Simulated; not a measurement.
Input (CCSD(T)/aug-cc-pV(D+d)Z):
A basis named .json is the Basis Set Exchange file of that set.

Input:
```yaml
crystal:
  periodic: [false, false, false]
  atoms:
    - {symbol: C, position_ang: [-1.04934839, -0.01000115, -0.04078540]}
    - {symbol: Si, position_ang: [0.75946497, 0.00723832, 0.02951840]}
    - {symbol: H, position_ang: [-1.40732725, -0.61205719, -0.89091039]}
    - {symbol: H, position_ang: [-1.45130815, 1.00896482, -0.15684383]}
    - {symbol: H, position_ang: [-1.47778377, -0.43823725, 0.87920906]}
basis:
  gaussian:
    orbitals: aug-cc-pV_D+d_Z.json
total_charge: 1
magnetization: {spin_polarized: false}
correlation: {method: ccsd_t, electrons: outside_noble_gas}
output: {forces: true}
```

Output:

```
Functional definition: HF
integrals: 0.08 GiB planned
837 factors; integrals over basis functions are off by at most 1.0e-3 eV
mean field: 0.17 GiB planned
mean field evaluation 1: about -8925.3693 eV, gradient 5.0e1 eV
mean field evaluation 2: about -8925.3695 eV, gradient 5.0e1 eV
mean field evaluation 4: about -8931.7364 eV, gradient 2.7e0 eV
mean field evaluation 8: about -8931.7860 eV, gradient 1.9e-4 eV
mean field evaluation 16: about -8931.7856 eV, gradient 1.6e-1 eV
mean field -8931.78597078 eV, -328.2370802443 hartree, gradient 1.0e-6 eV, S^2 0.000000; 0 other end points of the search recorded, 0 dependent functions left out
6 core orbitals not correlated
reference -8931.78597078 eV, -328.2370802443 hartree; 5, 5 occupied and 71, 71 virtual orbitals, 837 factors
densities: 0.30 GiB planned
second order -5.73495195 eV of doubles, -0.00000000 eV of singles
coupled cluster: 0.23 GiB planned
cycle   1  -6.35766210 eV  change   -6.2e-1 eV  update   7.3e-2
cycle   2  -6.63580780 eV  change   -2.8e-1 eV  update   2.8e-2
cycle   3  -6.66946219 eV  change   -3.4e-2 eV  update   9.7e-3
cycle   4  -6.66629885 eV  change    3.2e-3 eV  update   2.9e-3
cycle   5  -6.66600595 eV  change    2.9e-4 eV  update   8.6e-4
cycle   6  -6.66587592 eV  change    1.3e-4 eV  update   3.0e-4
cycle   7  -6.66582738 eV  change    4.9e-5 eV  update   8.7e-5
cycle   8  -6.66585518 eV  change   -2.8e-5 eV  update   2.6e-5
cycle   9  -6.66585647 eV  change   -1.3e-6 eV  update   6.1e-6
cycle  10  -6.66585621 eV  change    2.7e-7 eV  update   1.5e-6
perturbative correction -0.20459740 eV, -0.0075188159 hartree
the calculation of the forces begins
Total energy: -8938.65642439 eV, -328.4895647574 hartree
Atom 0 at    -1.049348    -0.010001    -0.040785 Å, force    -0.088686    -0.000845    -0.003447 eV/Å
Atom 1 at     0.759465     0.007238     0.029518 Å, force     0.480202     0.004577     0.018664 eV/Å
Atom 2 at    -1.407327    -0.612057    -0.890910 Å, force    -0.116398    -0.222509    -0.313784 eV/Å
Atom 3 at    -1.451308     1.008965    -0.156844 Å, force    -0.132663     0.377001    -0.042301 eV/Å
Atom 4 at    -1.477784    -0.438237     0.879209 Å, force    -0.142455    -0.158224     0.340867 eV/Å
Dipole moment:     0.150550     0.001435     0.005852 e Å
```
